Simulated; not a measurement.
A made-up structure of C2H3BO, closed shell:

C1  (-0.012, -0.170, 0.583)
B2  (-0.411, 0.770, -0.549)
C3  (0.747, -1.304, 1.016)
O4  (1.245, -2.187, 1.596)
H5  (-1.013, 0.126, -1.287)
H6  (-1.068, 1.664, -0.248)
H7  (0.496, 1.138, -1.154)
(Å)

It is relaxed with PBE-D4/def2-SVP and then PBE0-D4/def2-TZVP. Atoms count as bonded within 1.22 times the sum of their covalent radii (H–H: 0.88 Å). The end point is not checked to be a true minimum.

Question: Does its bonding change? (A judgement: the text doesn't fix the answer.)

Answer: By the calculation: Yes. Formed: C1–H5; broken: B2–H5.

Where it ends: The first stage lowers the energy by 4.13 eV in 19 steps. It ends as C₂H₃BO ([BH2][CH][C][O]):
C1  (0.058, -0.491, -0.358)
B2  (-0.280, 0.976, -0.387)
C3  (0.351, -0.996, 0.832)
O4  (0.598, -1.392, 1.879)
H5  (0.085, -1.163, -1.207)
H6  (-0.274, 1.610, 0.626)
H7  (-0.554, 1.494, -1.428)
(Å)

Labels in which every atom is bracketed show which atoms are joined, not bond orders.

For scale, one of the runs: PBE0-D4/def2-TZVP relaxation, 142 basis functions, launched by `dft run in.yaml --threads 2 --pin off --events-out ev --progress --plain --max-ram 4352MiB`. Hardware: 2 CPU threads of an Arm Neoverse V1, shared host. Wall time about 16 s.
